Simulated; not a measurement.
Species: Am. Configuration: [Xe] 4f14 5d10 5f7 6s1.5 6p6 7s2 6d0.5 (fractional occupations, a model configuration). Method: scalar-relativistic Kohn-Sham, AM05, spin-unpolarised, spherical densities, point nucleus; computed with a radial shooting solver on a logarithmic mesh with Libxc functionals.

Local quantities along the radius. ELF = 1/(1 + alpha^2) is the electron localisation function; alpha = (tau - tau_W)/tau_unif compares the Pauli kinetic energy density with that of the uniform gas; 4 pi r^2 rho is in e/bohr; s = |grad rho|/(2 (3 pi^2)^(1/3) rho^(4/3)) is the reduced gradient. tau is taken from the large components.

r (bohr),ELF,alpha,4 pi r^2 rho,s
0.001004,1.000,0.02024,26.61,0.9507
0.001178,1.000,0.02206,32.38,0.8824
0.001382,0.999,0.02431,39.17,0.8249
0.001622,0.999,0.02713,47.06,0.7772
0.001903,0.999,0.03071,56.08,0.7386
0.002233,0.999,0.03535,66.19,0.7084
0.002621,0.998,0.04145,77.26,0.6860
0.003076,0.998,0.04968,89.01,0.6711
0.003609,0.996,0.06101,101.0,0.6636
0.004236,0.994,0.07705,112.6,0.6633
0.004971,0.990,0.1004,123.1,0.6701
0.005833,0.982,0.1353,131.5,0.6836
0.0069,0.964,0.1925,137.1,0.7041
0.008097,0.928,0.2792,138.7,0.7269
0.009502,0.852,0.4164,136.7,0.7468
0.01115,0.718,0.6272,131.8,0.7524
0.01309,0.542,0.9188,125.8,0.7251
0.01536,0.397,1.232,121.6,0.6460
0.01802,0.336,1.406,122.3,0.5181
0.02115,0.367,1.313,130.2,0.3844
0.02482,0.479,1.042,145.4,0.2997
0.02912,0.621,0.7805,164.6,0.2827
0.03418,0.720,0.6239,181.4,0.3171
0.04011,0.745,0.5856,188.6,0.3790
0.04707,0.685,0.6783,182.4,0.4442
0.05523,0.535,0.9323,166.6,0.4751
0.06481,0.383,1.269,152.2,0.4187
0.07606,0.361,1.331,150.6,0.2863
0.08926,0.488,1.025,164.0,0.2034
0.1047,0.648,0.7375,179.8,0.2313
0.1229,0.703,0.6497,179.4,0.3262
0.1442,0.608,0.8037,156.5,0.4282
0.1693,0.392,1.247,126.6,0.4349
0.1986,0.317,1.469,113.7,0.2680
0.2331,0.484,1.032,122.8,0.1546
0.2736,0.675,0.6941,133.3,0.2153
0.321,0.710,0.6386,122.5,0.3527
0.3767,0.587,0.8394,91.70,0.5000
0.4421,0.362,1.327,61.66,0.5425
0.5188,0.319,1.460,47.08,0.3787
0.6088,0.516,0.9681,43.83,0.2829
0.7145,0.642,0.7473,40.39,0.3553
0.8384,0.581,0.8485,32.54,0.4685
0.9839,0.447,1.112,23.74,0.5349
1.164,0.387,1.259,17.09,0.5264
1.366,0.439,1.130,13.03,0.5295
1.603,0.499,1.003,9.694,0.6162
1.881,0.466,1.070,6.571,0.7765
2.207,0.336,1.406,4.020,0.9616
2.59,0.206,1.962,2.360,1.078
3.04,0.171,2.204,1.469,1.058
3.567,0.249,1.735,1.003,1.041
4.186,0.425,1.163,0.6895,1.206
4.912,0.551,0.9025,0.4275,1.605
5.765,0.511,0.9790,0.2240,2.291
6.765,0.298,1.536,0.09622,3.441
7.939,0.081,3.357,0.03336,5.451
9.316,0.010,9.734,0.009233,9.147
10.93,0.001,35.37,0.002034,16.24
12.83,0.000,147.3,0.0003615,30.22

On this mesh the ELF has minima near r = 0.018, 0.076, 0.20, 0.52, 1.2, 3.0 bohr, which separate the shells, and maxima near 0.040 (0.74), 0.12 (0.70), 0.32 (0.71), 0.71 (0.64), 1.6 (0.50), 4.9 (0.55).

The run behind this took 0.21 s of wall time on one thread (processor not recorded).
